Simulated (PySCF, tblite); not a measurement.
Isomers of C8H7 (doublet state). Computed with GFN2-xTB (tblite): harmonic, unscaled wavenumbers at the GFN2-xTB geometry, gas phase. Errors from tens to a few hundred cm⁻¹ against measured bands are possible. One conformer each. Open shells enter through the occupations alone, without spin polarisation, and single modes of such species can be off by tens of per cent.

Electronic energies: B3LYP/pcH-1 single points on the GFN2-xTB geometries (PySCF, gas phase).

```
         SMILES  electronic energy, lowest = 0 (kcal/mol)
C#CC#C[CH]C1CC1                                       1.6
 C#CC#CC[CH]C=C                                       0.0
C#C/[C]=C\CCC#C                                      18.7
```

Task: How do GFN2-xTB zero-point energies change the relative energies?

Result: 
| SMILES | ZPE (kcal/mol) | of it from modes above 1550 cm⁻¹ | electronic (kcal/mol) | with ZPE, lowest = 0 (kcal/mol) | lowest mode (cm⁻¹) | rings |
| --- | --- | --- | --- | --- | --- | --- |
| C#CC#CC[CH]C=C | 69.6 | 37.4 | 0.0 | 0.0 | 23 | 0 |
| C#CC#C[CH]C1CC1 | 70.7 | 37.4 | 1.6 | 2.7 | 52 | 1 |
| C#C/[C]=C\CCC#C | 69.3 | 39.8 | 18.7 | 18.4 | 31 | 0 |

The zero-point energies span 1.4 kcal/mol, from `C#C/[C]=C\CCC#C` to `C#CC#C[CH]C1CC1`. The order is unchanged.

Task: And how do the electronic energies of GFN2-xTB itself compare?

Result: `C#CC#CC[CH]C=C` 10.9; `C#CC#C[CH]C1CC1` 0.0; `C#C/[C]=C\CCC#C` 24.7 kcal/mol, lowest = 0. Against the energies above, taken from the same isomer `C#CC#CC[CH]C=C`, the largest difference is 12.5 kcal/mol.

Wall times with 15 atoms in the input: PySCF (3 runs), 2.3 to 2.7 min each. They ran on one thread of AMD EPYC or Intel Xeon at 2.5 GHz. The hosts were shared with other jobs, which can slow a run.
